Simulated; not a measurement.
`N[Si](N)(N)N` + `C[SiH]1CO1` → `N[SiH](N)N` + `C[Si@H]1O[C@@H]1N`  (redistribution)

Gas-phase electronic energies from the program, PBE0-D4/def2-TZVP geometries. CCSD(T)/CBS adds triple-zeta CCSD(T) − MP2 to the extrapolated MP2 energy (def2 sets, frozen cores). DFT in def2-TZVPP. Each species was taken in one conformer, which may not be the lowest.

```tsv
level	ΔE (kcal/mol)
BLYP-D4	22.5
BHLYP	24.9
```

Question: What does CCSD(T)/CBS give? (An estimate is asked.)

Answer: Computed: +25.1 kcal/mol. The listed levels differ from it by -2.6, -0.2 kcal/mol.

Largest T1 diagnostic among the species: 0.013.

From r2SCAN to r2SCAN0 (25 % exact exchange), in def2-TZVPP and without D4, ΔE moves by +1.1 kcal/mol. At CCSD(T), def2-SVP lies −6.7 kcal/mol from the extrapolated value and def2-TZVPP −0.6 kcal/mol.

CCSD(T)/CBS has its own doubt, a few kJ/mol and more with outer-core shells, so smaller differences from it don't rank the levels.

Wall-clock times of runs on species here: PBE0-D4/def2-TZVP vibrational analysis (4 runs), 89 s to 3.1 min each. They ran on 2 to 4 threads of Arm Neoverse V1 or Arm Neoverse V2 (where recorded). Some shared hosts; development build.
